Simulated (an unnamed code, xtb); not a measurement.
One start, two levels: [Ta(O)F3]+ (intended: bonds Ta1–O2, Ta1–F3, Ta1–F4, Ta1–F5), every atom displaced at random, sigma 0.10 A.

```xyz
5

Ta     0.0017     0.2176     0.0067
O     -0.9340     0.1272    -1.5331
F      1.0877     1.2029    -0.1018
F      0.8556    -1.7166     0.1016
F     -1.0110     0.1689     1.5267
```
Charge +1, spin multiplicity 2.

With GFN2-xTB in xtb 6.7.1 the first stationary point (minimum) lies 55.3 kcal/mol below the start; the intended bonds are there; point group C3v.

### Question
What does PBE0/def2-TZVP with def2 ECPs, unrestricted in the unnamed code give from the same start?

### Answer
The same connectivity: the first stationary point (very flat minimum (lowest mode 17 cm⁻¹; its symmetry is not resolved)) lies 123.1 kcal/mol below the start; the intended bonds are there; point group C1 where the optimisation stopped.
Bonds (Å): Ta1–O2 1.886, Ta1–F3 1.803, Ta1–F4 1.804, Ta1–F5 1.806; angles (°): O2–Ta1–F3 107.4, O2–Ta1–F4 107.9, O2–Ta1–F5 108.4, F3–Ta1–F4 113.7, F3–Ta1–F5 110.9, F4–Ta1–F5 108.3. Spin–orbit coupling is left out, which matters for heavy atoms. The multiplicity was held at 2; other spin states were not compared, and one may lie lower.
GFN2-xTB: This xTB method has no spin polarisation; the multiplicity only sets the occupations.
PBE0: <S²> = 0.75. Bonds are judged by distance (1.2 times the sum of covalent radii, 1.32 for bridging hydrogen, 1.5 where pieces are held stiffly; atoms across a flat four-ring of two O, N, S or halogen bridges, and doubly bridged s-block atoms, are not joined).
